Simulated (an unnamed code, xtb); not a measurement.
One start, two levels: CH12Si4 (intended: SMILES C[Si]([SiH3])([SiH3])[SiH3]), all coordinates scaled by 1.20.

```xyz
17

C      1.0477     1.3096     1.6765
Si     0.0586     0.0733     0.0938
Si    -2.5976     0.1668     0.4102
Si     0.8855    -2.4648     0.2893
Si     0.6973     1.0297    -2.3231
H      0.7280     0.8312     2.8768
H      2.3683     1.2608     1.5159
H      0.6342     2.5710     1.5762
H     -3.3658    -0.8105    -0.8418
H     -3.0165    -0.4693     2.0016
H     -3.1407     1.8399     0.2753
H      0.4584    -3.0948     1.8809
H      2.6356    -2.5245     0.0747
H      0.1000    -3.4290    -0.9620
H      2.4479     0.9618    -2.5315
H      0.1463     2.7007    -2.4515
H     -0.0873     0.0482    -3.5614
```
Charge 0, spin multiplicity 1.

With GFN2-xTB as run in xtb 6.7.1 the first stationary point (minimum) lies 171.5 kcal/mol below the start; the intended bonds are there; point group C3v.

Question: What does PBE0/def2-TZVP, restricted as run in the unnamed code give from the same start?

Answer: The same connectivity: the first stationary point (minimum) lies 186.3 kcal/mol below the start; the intended bonds are there; point group C3v.
Distances (Å): C1–Si2 1.892, C1–H6 1.092, C1–H7 1.092, C1–H8 1.092, Si2–Si3 2.344, Si2–Si4 2.344, Si2–Si5 2.344, Si3–H9 1.488, Si3–H10 1.490, Si3–H11 1.490, Si4–H12 1.490, Si4–H13 1.490, Si4–H14 1.488, Si5–H15 1.490 (the first ones only); angles (°): Si2–C1–H6 110.7, Si2–C1–H7 110.7, Si2–C1–H8 110.7, H6–C1–H7 108.2, H6–C1–H8 108.2, H7–C1–H8 108.2, C1–Si2–Si3 110.8, C1–Si2–Si4 110.8, C1–Si2–Si5 110.8, Si3–Si2–Si4 108.1, Si3–Si2–Si5 108.1, Si4–Si2–Si5 108.1, Si2–Si3–H9 110.4, Si2–Si3–H10 110.8 (the first ones only).  Bonds are judged by distance (1.2 times the sum of covalent radii, 1.32 for bridging hydrogen, 1.5 where pieces are held stiffly; atoms across a flat four-ring of two O, N, S or halogen bridges, and doubly bridged s-block atoms, are not joined).
